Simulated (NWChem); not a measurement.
Ga2Cl2F4; SMILES of its parts [F][Ga]([F])[Cl].[F][Ga]([Cl])[F]

```xyz
8

Ga     0.0000    -1.6115    -0.0047
Ga     0.0000     1.6115    -0.0047
Cl     1.6644    -0.0001    -0.0013
F     -0.0010    -2.4426     1.5159
F      0.0005    -2.4356    -1.5291
Cl    -1.6644     0.0001    -0.0013
F      0.0010     2.4426     1.5159
F     -0.0005     2.4356    -1.5291
```
Atoms are numbered in this order, from 1.

Computed with NWChem. Pople sets run with spherical d functions. Coordinates come from a PBE0/def2-SVP optimisation. Field at 589 nm.

For level B3LYP/6-31G*:

- isotropic polarisability (bohr³) = 64.7

What are these values for level B3LYP/def2-SVP?


| Quantity | Value |
|---|---|
| isotropic polarisability (bohr³) | 60.0 |
